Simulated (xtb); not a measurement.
Here is a job for xtb.
```
$ xtb mol.xyz --gfn 2 --chrg 1 --opt vtight --json

# file mol.xyz
3

P      0.03769267     0.03500146     0.63272273
H      0.01331003     1.02148890    -0.29404346
H      0.01196222    -1.05202310    -0.34554363
```

**Question.** Predict the total energy at the end of the optimisation from xtb 6.7.1 with GFN2-xTB.

**Answer.** -2.991383 Ha

**Question.** What is the computed HOMO-LUMO gap (GFN2-xTB)?

**Answer.** 1.85 eV
